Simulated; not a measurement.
Start from `C=CSBO` and change one atom or group to get `CSBO`.

PBE0-D4/def2-TZVP geometries, multiplicity 1. Each molecule was computed in one conformer, which needn't be the lowest.

```json
{"property": "LUMO energy (PBE0/def2-TZVPP) / eV", "`C=CSBO`": "-0.69"}
{"property": "LUMO energy (B3LYP/def2-TZVPP) / eV", "`C=CSBO`": "-0.89"}
{"property": "HOMO energy (ωB97M-V/def2-TZVPP) / eV", "`C=CSBO`": "-8.84"}
{"property": "HOMO energy (PBE/def2-TZVPP) / eV", "`C=CSBO`": "-5.72"}
{"property": "size of the dipole moment (ωB97M-V/def2-TZVPP) / D", "`C=CSBO`": "1.71"}
{"property": "HOMO–LUMO gap (B3LYP/def2-TZVPP) / eV", "`C=CSBO`": "5.64"}
```

(1) What does the change do to each property? (An estimate is asked.)

Answers

(1) The calculation gave: 
| property | `CSBO` | shift |
| --- | --- | --- |
| LUMO energy (PBE0/def2-TZVPP) / eV | 0.07 | 0.76 |
| LUMO energy (B3LYP/def2-TZVPP) / eV | -0.14 | 0.75 |
| HOMO energy (ωB97M-V/def2-TZVPP) / eV | -9.28 | -0.44 |
| HOMO energy (PBE/def2-TZVPP) / eV | -5.93 | -0.21 |
| size of the dipole moment (ωB97M-V/def2-TZVPP) / D | 2.18 | 0.47 |
| HOMO–LUMO gap (B3LYP/def2-TZVPP) / eV | 6.73 | 1.09 |

With PBE0 the HOMO falls by 0.37 eV and the LUMO rises by 0.76 eV, so the gap widens by about 1.13 eV. PBE moves the HOMO by -0.21 eV and ωB97M-V by -0.44 eV. Dipoles are sizes alone; their direction can turn.

B3LYP here is the variant with VWN-RPA as its local correlation; programs differ in this.

Positive LUMOs are unbound, so they and the gaps depend on the basis.

Wall times of runs on species here (9 to 10 atoms): PBE0-D4/def2-TZVPP single point (2 runs), 2.4 to 2.6 s each on 2 to 4 threads; B97M-V/def2-TZVPP single point, 9 s on 2 threads; wB97M-V/def2-TZVPP single point (2 runs), 10 s each on 2 to 4 threads; PBE0-D4/def2-TZVP relaxation (2 runs), 24 to 72 s each on 2 to 4 threads; PBE0-D4/def2-TZVP vibrational analysis, 1.7 min on 2 threads. They ran on Arm Neoverse V1 or Arm Neoverse V2. The hosts were shared with other jobs. The program was a development build.
